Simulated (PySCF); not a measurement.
Ionisation energy of Pa⁷⁶⁺ by level of theory

Pa⁷⁶⁺ [Ne] 3s2 3p3 [3p1/2^2 3p3/2^1, M_J = 3/2] → Pa⁷⁷⁺ [Ne] 3s2 3p2 [3p1/2^2, M_J = 0], as a difference of total energies. Calculation: PySCF 2.14, in an uncontracted even-tempered set (17 s from 30 bohr⁻², ratio 2.4; 15 p from 39 bohr⁻², ratio 2.4; 4 d from 130 bohr⁻², ratio 2.6; 4 f from 200 bohr⁻², ratio 2.6); the two-component X2C-1e Hamiltonian. Correlated levels: 1s2 frozen; the 50 highest virtual spinors dropped. "Screened" scales the spin-orbit matrix elements by Boettger's factors to mimic the two-electron term; Breit and QED terms are absent.

```json
{"method": "GHF (spin-free)", "ionisation energy (eV)": "10247.6"}
{"method": "GMP2 (spin-free)", "ionisation energy (eV)": "10248.3"}
{"method": "GHF (screened spin-orbit)", "ionisation energy (eV)": "9954.0"}
{"method": "GMP2 (screened spin-orbit)", "ionisation energy (eV)": "9954.8"}
```

Breit and QED terms and the two-electron picture change are absent.

The spin-free rows relax to the high-spin LS determinant and lack the spin-orbit shift.

The labels give the starting determinants; with spin-orbit coupling the two ends relaxed to ⟨J²⟩ = 3.75, ⟨L²⟩ = 2.69, ⟨S²⟩ = 1.51 and ⟨J²⟩ = 0.00, ⟨L²⟩ = 1.38, ⟨S²⟩ = 1.38.

For comparison: 9950 ± 110 eV (theoretical estimate listed by NIST; NIST Atomic Spectra Database, ionization energies).
